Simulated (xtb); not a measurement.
C6H15B, triplet, at a GFN2-xTB geometry of the parent state (a higher spin typed on purpose: for a closed-shell molecule this is an excited state).

Input for xtb:
```
$ xtb mol.xyz --gfn 0 --chrg 0 --uhf 2 --json

# file mol.xyz
22

B      0.10960004     0.05448047     0.16764879
C      1.34971883     0.26734358    -0.78850144
C      1.18205715    -0.08974423    -2.26639284
H      2.21475437    -0.27534128    -0.39456294
H      1.63294292     1.32418425    -0.71934327
H      0.37911736     0.48917675    -2.71572930
H      0.94540644    -1.14552137    -2.37871485
H      2.09680779     0.11268753    -2.82145337
C     -1.35504184    -0.20569525    -0.37895485
C     -2.04302334     1.13915030    -0.67099684
H     -1.97186892    -0.74109051     0.34641724
H     -1.36331242    -0.79190263    -1.29943239
H     -1.49029615     1.69835735    -1.42222400
H     -2.09496543     1.74476586     0.23111726
H     -3.05562121     0.98065894    -1.03690360
C      0.34127770     0.14063981     1.73608776
C      0.49544493    -1.27220069     2.32357944
H     -0.50215915     0.61716517     2.24140370
H      1.23533184     0.71115598     1.99775170
H      1.35292307    -1.77609706     1.88305125
H     -0.39001887    -1.87000190     2.12028003
H      0.64035737    -1.22756071     3.40117103
```

**Question.** What total energy does GFN0-xTB in xtb 6.7.1 give?

**Answer.** -22.2013 Eh

**Question.** Give the partial charges in atom order at the level GFN0-xTB.

**Answer.** B1 -0.03, C2 -0.09, C3 -0.37, H4 0.07, H5 0.06, H6 0.12, H7 0.12, H8 0.11, C9 -0.08, C10 -0.37, H11 0.06, H12 0.07, H13 0.12, H14 0.12, H15 0.11, C16 -0.10, C17 -0.37, H18 0.07, H19 0.07, H20 0.12, H21 0.12, H22 0.11
